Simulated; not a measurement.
Reactions of C₂H₇FOSSi (`CO[SiH](F)SC`).

Isolated molecules relaxed with PBE0-D4/def2-TZVP; ΔE leaves out vibrations. CCSD(T)/CBS adds triple-zeta CCSD(T) − MP2 to the extrapolated MP2 energy (def2 sets, frozen cores). This one scheme is used for every species. For Se, Ti outer-core shells are correlated without core-valence functions, which leaves a few kJ/mol of doubt a bond. Scalar relativity is left out up to krypton. Each species was taken in one conformer, which may not be the lowest.

```json
{"reaction": "`CO[SiH](F)SC` + H₂ → `CO[SiH2]F` + CH₃SH", "CCSD/CBS(def2) (kJ/mol)": "43", "CCSD(T)/CBS(def2) (kJ/mol)": "49"}
{"reaction": "`CO[SiH](F)SC` + `F[SiH2]SS` → `CO[SiH](F)S[SiH2]F` + `CSS`", "CCSD/CBS(def2) (kJ/mol)": "-21", "CCSD(T)/CBS(def2) (kJ/mol)": "-21"}
{"reaction": "`CO[SiH](F)SC` + `O[Si@@H](Cl)[Si@@H](O)Cl` → `CO[Si@H](Cl)[Si@H](O)Cl` + `CO[SiH](F)S`", "CCSD/CBS(def2) (kJ/mol)": "42", "CCSD(T)/CBS(def2) (kJ/mol)": "43"}
{"reaction": "`CO[SiH](F)SC` + `FC1=N[SiH]1F` → `CO[Si](F)(F)SC` + `FC1=N[SiH2]1`", "CCSD/CBS(def2) (kJ/mol)": "-15", "CCSD(T)/CBS(def2) (kJ/mol)": "-16"}
{"reaction": "`CO[SiH](F)SC` + `CC1=CC(C(F)(F)F)=[O+][Ti-]([OH])([OH])([Cl])[O]1` → `CO[SiH](Cl)SC` + `CC1=CC(C(F)(F)F)=[O+][Ti-]([OH])([OH])([F])[O]1`", "CCSD/CBS(def2) (kJ/mol)": "32", "CCSD(T)/CBS(def2) (kJ/mol)": "36"}
{"reaction": "`CO[SiH](F)SC` + `[SiH2]1SS1` → `C[SiH]1SS1` + `CS[SiH](O)F`", "CCSD/CBS(def2) (kJ/mol)": "-109", "CCSD(T)/CBS(def2) (kJ/mol)": "-111"}
{"reaction": "`CO[SiH](F)SC` + `[AlH2][SiH2]S` → `CS[SiH](F)S` + `CO[SiH2][AlH2]`", "CCSD/CBS(def2) (kJ/mol)": "29", "CCSD(T)/CBS(def2) (kJ/mol)": "29"}
{"reaction": "`CO[SiH](F)SC` + `F[SiH2]CC[SiH3]` → `CO[SiH](F)CC[SiH2]F` + `CS[SiH3]`", "CCSD/CBS(def2) (kJ/mol)": "-2", "CCSD(T)/CBS(def2) (kJ/mol)": "-1"}
{"reaction": "`CO[SiH](F)SC` + `[SiH3]BCl` → `CS[SiH](F)[SiH3]` + `COBCl`", "CCSD/CBS(def2) (kJ/mol)": "-45", "CCSD(T)/CBS(def2) (kJ/mol)": "-47"}
{"reaction": "`CO[SiH](F)SC` + H₂Se → `CO[SiH](F)[SeH]` + CH₃SH", "CCSD/CBS(def2) (kJ/mol)": "1", "CCSD(T)/CBS(def2) (kJ/mol)": "2"}
```

Largest T1 diagnostic: 0.021, for `CC1=CC(C(F)(F)F)=[O+][Ti-]([OH])([OH])([Cl])[O]1`.

Wall-clock times of runs on species here (2 to 20 atoms): PBE0-D4/def2-TZVP relaxation (30 runs), 0.15 s to 1.7 min each on 2 to 11 threads, plus one NVIDIA H100 GPU for 9 of the runs; PBE0-D4/def2-TZVP vibrational analysis (19 runs), 0.15 s to 3.5 min each on 2 to 4 threads. They ran on various AMD EPYC, Arm Neoverse and Intel Xeon processors (where recorded). Some hosts and some GPUs were shared, so the times are rough. The program was a development build.
